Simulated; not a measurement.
A set of 12 reactions (redistribution), with CCSD(T)/CBS values in kJ/mol:

| reaction | ΔE |
| --- | --- |
| `[SiH3]C[SiH2][TeH]` + `[CH3][Al]([OH])[F]` → `O[SiH2][TeH]` + `[CH3][Al]([F])[CH2][SiH3]` | 47.7 |
| `[OH][InH][ZnH]` + `CB(C)N[SiH3]` → `[OH][InH][NH][SiH3]` + `C[B](C)[ZnH]` | 202.7 |
| `F[Si@@H](Cl)[Si@@H](F)Cl` + `FC[SiH2][SiH3]` → `F[SiH](Cl)[SiH2][SiH3]` + `FC[SiH](F)Cl` | -27.3 |
| `C[Se][Sn]([CH3])([F])[Cl]` + `O[SiH2]F` → `C[Se][SiH2]O` + `[CH3][Sn]([F])([F])[Cl]` | 123.0 |
| `[SiH3][SiH2][SiH2][SiH2][GeH2][SiH3]` + `O[Si]O` → `[SiH3][SiH2][SiH2][SiH2][GeH3]` + `O[Si]O[SiH3]` | -70.1 |
| `C=CC[SiH2]F` + `C[NH][AlH][OH]` → `C=CC[SiH3]` + `C[NH][Al]([OH])[F]` | -49.6 |
| `[F][AlH][CH2][SiH3]` + `[SiH3][S][SnH3]` → `[SiH3][CH2][AlH][S][SiH3]` + `[F][SnH3]` | 79.5 |
| `C[S][AlH][OH]` + `[CH3][AlH][C](=O)S` → `O=[C](S)[AlH][OH]` + `[CH3][AlH][S]C` | -1.2 |
| `F[Si@@H](Cl)[Si@@H](F)Cl` + `C[SiH2][SiH](O)Cl` → `O[Si@H](Cl)[Si@H](F)Cl` + `C[SiH2][SiH](F)Cl` | -2.5 |
| `C#[C][GaH][Cl]` + `N#[C][SnH2][F]` → `N#[C][GaH][Cl]` + `C#[C][SnH2][F]` | 1.4 |
| `C[O][Ge][Cl]` + `[NH2][AlH][NH2]` → `[NH2][Ge][Cl]` + `C[O][AlH][NH2]` | -20.3 |
| `[F][AlH][SiH2]Cl` + `C[B](C)[GeH3]` → `C[B]([GeH3])[AlH][F]` + `C[SiH2]Cl` | 25.5 |

Isolated molecules relaxed with PBE0-D4/def2-TZVP; ΔE leaves out vibrations. CCSD(T)/CBS adds triple-zeta CCSD(T) − MP2 to the extrapolated MP2 energy (def2 sets, frozen cores). This one scheme is used for every species. DFT in def2-TZVPP. B3LYP here is the variant with VWN-RPA as its local correlation; programs differ in this. Elements past krypton have def2 core potentials. For Ga, Ge, In, Se, Sn, Te outer-core shells are correlated without core-valence functions, which leaves a few kJ/mol of doubt a bond. Scalar relativity is left out up to krypton. Each species was taken in one conformer, which may not be the lowest.

(1) Give the mean, mean absolute and largest difference (level minus CCSD(T)/CBS, kJ/mol) for: r2SCAN-D4, PBE0-D4, B3LYP-D4, ωB97X-V, B2PLYP, PBE, PBE0, HF/def2-TZVPP, MP2/def2-TZVPP, CCSD(T)/def2-TZVPP, MP2/def2-QZVPP, HF/CBS(def2), MP2/CBS(def2), CCSD/CBS(def2). (Best estimate.)

The largest T1 diagnostic in the set is 0.017, for `O=[C](S)[AlH][OH]` (customary mark 0.02).

CCSD(T)/CBS is a level of theory with its own doubt, and the functionals carry their triple-zeta basis error, so these figures describe this set and don't rank the functionals.

Results:

(1) The calculation gave: 
| level | mean | mean absolute | largest |
| --- | --- | --- | --- |
| r2SCAN-D4 | -1.0 | 3.0 | -7.5 |
| PBE0-D4 | 0.8 | 4.2 | 13.0 |
| B3LYP-D4 | 0.6 | 2.9 | 12.4 |
| ωB97X-V | -1.4 | 2.9 | -9.2 |
| B2PLYP | -0.9 | 2.5 | -11.2 |
| PBE | -0.5 | 5.5 | -16.0 |
| PBE0 | -0.1 | 4.0 | 10.0 |
| HF/def2-TZVPP | -2.0 | 7.9 | -37.7 |
| MP2/def2-TZVPP | -0.1 | 2.3 | -5.3 |
| CCSD(T)/def2-TZVPP | -0.8 | 0.8 | -2.7 |
| MP2/def2-QZVPP | 0.2 | 2.0 | 5.0 |
| HF/CBS(def2) | -2.5 | 8.0 | -41.0 |
| MP2/CBS(def2) | 0.7 | 1.7 | 5.7 |
| CCSD/CBS(def2) | 0.0 | 1.4 | -4.7 |

Wall-clock times of runs on species here (5 to 20 atoms): PBE0-D4/def2-TZVPP single point (47 runs), 0.6 to 18 s each on 2 to 4 threads, plus one NVIDIA H100 GPU for 3 of the runs; r2SCAN-D4/def2-TZVPP single point (47 runs), 1.2 to 16 s each on 2 to 4 threads, plus one NVIDIA H100 GPU for 3 of the runs; wB97X-V/def2-TZVPP single point (47 runs), 1.8 to 42 s each on 2 to 4 threads, plus one NVIDIA H100 GPU for 3 of the runs; CCSD(T)/def2-QZVPP single point (6 runs), 5.5 s to 8.8 min each on 2 to 4 threads, plus one NVIDIA H100 GPU for 4 of the runs; PBE0-D4/def2-TZVP relaxation (47 runs), 4.6 s to 5.7 min each on 2 to 4 threads, plus one NVIDIA H100 GPU for 5 of the runs; PBE0-D4/def2-TZVP vibrational analysis (32 runs), 16 s to 5.4 min each on 2 to 4 threads, plus one NVIDIA H100 GPU for one of the runs. They ran on various AMD EPYC, Arm Neoverse and Intel Xeon processors (where recorded). Some hosts and some GPUs were shared, and the program was a development build.
